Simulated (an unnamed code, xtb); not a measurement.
PBE against PBE0 for Cl2H2O2Si2 (SMILES Cl[Si@H]1O[Si@H](Cl)O1), multiplicity 1. Each level is taken at its own relaxed geometries (xtb for GFN2-xTB; the unnamed code for the rest; where no basis is named, def2-TZVP; DFT functionals carry a dispersion term only where D3 is named).

The structure compared is the lowest at PBE0 among those that both levels reach and that pass the checks made (modes over 15 cm⁻¹, clear bonding, no singlet with degenerate open orbitals and, where defined, T1 under 0.022 for singlets or 0.03 for open shells and <S²> within 0.1 of the pure value). Its geometry at PBE0:

```xyz
8

Cl     2.4375    -1.3925    -0.5526
Si     1.1711     0.0378     0.1173
O     -0.0856    -0.5604     1.0347
Si    -1.1711    -0.0378    -0.1173
Cl    -2.4375     1.3925     0.5526
O      0.0856     0.5604    -1.0347
H      1.9646     1.0952     0.7557
H     -1.9646    -1.0952    -0.7557
```
Charge 0, spin multiplicity 1.

```tsv
quantity	GFN2-xTB	PBE	PBE0	PBE − PBE0
mean Cl–Si bond (Å)	1.960	2.041	2.024	+0.016
mean O–Si bond (Å)	1.667	1.687	1.667	+0.020
mean Si–H bond (Å)	1.437	1.479	1.468	+0.011
highest mode (cm⁻¹)	2484	2246	2319	-73
harmonic zero-point energy (kcal/mol)	18.72	19.16	20.01	-0.85
```

The ab initio and DFT runs are restricted. Only some starts were tried; other isomers or loose complexes may lie lower. Modes are matched by rank, not by symmetry. 

PBE0 is itself an approximate functional, so these are differences between two approximations. Differences are taken before rounding.
Bonds are judged by distance (1.2 times the sum of covalent radii, 1.32 for bridging hydrogen, 1.5 where pieces are held stiffly; atoms across a flat four-ring of two O, N, S or halogen bridges, and doubly bridged s-block atoms, are not joined).
